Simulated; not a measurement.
Consider the formal exchange of groups at a C–B bond: `CB(F)BC=N` + `[NH2][AlH2]` → `N=[CH][AlH][NH2]` + `BB(C)F`.

Program: an electronic-structure code. Geometries: PBE0-D4/def2-TZVP. ΔE: electronic, gas phase. CCSD(T)/CBS is the MP2 limit (def2-TZVPP, def2-QZVPP) plus CCSD(T) − MP2 in def2-TZVPP, frozen cores. This one scheme is used for every species. Functionals use def2-TZVPP. B3LYP here is the variant with VWN-RPA as its local correlation; programs differ in this. One conformer a species, not always the lowest.

```csv
level,ΔE (kJ/mol),difference from CCSD(T)/CBS
PBE-D4,23.8,12.0
r2SCAN-D4,21.1,9.3
PBE0-D4,18.9,7.1
B2PLYP,13.1,1.3
r2SCAN,20.6,8.8
PBE0,17.6,5.8
B3LYP,13.6,1.8
HF/def2-TZVPP,5.7,-6.1
MP2/def2-TZVPP,12.4,0.6
SCS-MP2/def2-TZVPP,10.2,-1.6
HF/def2-QZVPP,5.4,-6.4
MP2/def2-QZVPP,11.8,0.0
SCS-MP2/def2-QZVPP,9.7,-2.1
HF/CBS(def2),5.3,-6.5
MP2/CBS(def2),11.5,-0.3
CCSD/CBS(def2),9.8,-2.0
CCSD(T)/CBS,11.8,0
```

Largest T1 diagnostic among the species: 0.015.

From PBE to PBE0 (25 % exact exchange), in def2-TZVPP and without D4, ΔE moves by −4.8 kJ/mol. In def2-TZVPP, CCSD(T) changes the Hartree–Fock value by +6.9 kJ/mol (the triples alone add +2.0 kJ/mol) and MP2 changes it by +6.7 kJ/mol.

CCSD(T)/CBS has its own doubt, a few kJ/mol and more with outer-core shells, so smaller differences from it don't rank the levels.

Wall times of runs on species here (6 to 12 atoms): PBE-D4/def2-TZVPP single point (4 runs), 1.7 to 2.7 s each on 2 to 4 threads; CCSD(T)/def2-QZVPP single point, 77 s on 2 threads. They ran on various AMD EPYC and Arm Neoverse processors (where recorded). Some hosts were shared, and the program was a development build.
